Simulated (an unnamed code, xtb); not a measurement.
Breaking the Ga1–H2 bond in GaH5O (SMILES O.[GaH3]) (multiplicity 1 held, fragments rigid). Energies count from the point at 1.574 Å.
Geometry at that point (charge 0, multiplicity 1):
```xyz
7

Ga    -0.450     0.232    -0.071
H     -0.654     0.709     1.415
H      0.141     1.263    -1.116
H     -1.224    -1.025    -0.619
O      1.467    -0.835     0.301
H      2.141    -0.233     0.640
H      1.818    -1.216    -0.513
```

Restricted levels (R-, RO-) in cc, def2 and unpolarised 6-31G sets keep to the state of the molecule at rest. Unrestricted levels (U-) break spin symmetry where that is lower. Active spaces are followed from a long bond inwards. Levels need not reach the same state.

Frozen-core correlation. Filled d and f shells under p-block atoms count as core.

Programs: unnamed code; xtb for the GFN methods.  The GFN methods have no spin term and hold the electronic entropy of 300 K.

```json
[
 {"level": "GFN2-xTB", "energy at R = 5.038 Å (kcal/mol)": "97.02"},
 {"level": "R-PBE/cc-pVTZ", "energy at R = 5.038 Å (kcal/mol)": "[?]"},
 {"level": "U-r2SCAN/cc-pVTZ", "energy at R = 5.038 Å (kcal/mol)": "84.15"},
 {"level": "U-wB97X-V/cc-pVTZ", "energy at R = 5.038 Å (kcal/mol)": "[?]"},
 {"level": "U-SCS-MP2/cc-pVTZ", "energy at R = 5.038 Å (kcal/mol)": "85.70"},
 {"level": "R-CCSD/cc-pVTZ", "energy at R = 5.038 Å (kcal/mol)": "93.10"},
 {"level": "R-CCSD(T)/cc-pVTZ", "energy at R = 5.038 Å (kcal/mol)": "72.37"},
 {"level": "FIC-NEVPT4(SD) on CASSCF(2,2)/cc-pVTZ", "energy at R = 5.038 Å (kcal/mol)": "85.34"},
 {"level": "FIC-MRCISD+Q on CASSCF(2,2)/cc-pVTZ", "energy at R = 5.038 Å (kcal/mol)": "85.92"}
]
```

At this distance R-CCSD ends too high and R-CCSD(T) too low beside the two multireference levels: this is a failure of coupled cluster on a closed-shell reference for a broken bond, and neither value is the bond's true energy.

**Question.** Fill in the missing entries.

**Answer.** 
- R-PBE/cc-pVTZ, energy at R = 5.038 Å (kcal/mol): 102.68
- U-wB97X-V/cc-pVTZ, energy at R = 5.038 Å (kcal/mol): 88.64

Doubts at one or more of the structures used: a restricted determinant that unrestricted orbitals would lower (R-PBE/cc-pVTZ, R-CCSD/cc-pVTZ, R-CCSD(T)/cc-pVTZ); a spin-contaminated determinant (U-r2SCAN/cc-pVTZ, U-wB97X-V/cc-pVTZ, U-SCS-MP2/cc-pVTZ); other coupled-cluster roots lie near (R-CCSD/cc-pVTZ, R-CCSD(T)/cc-pVTZ); T1 above 0.05 (R-CCSD/cc-pVTZ, R-CCSD(T)/cc-pVTZ).
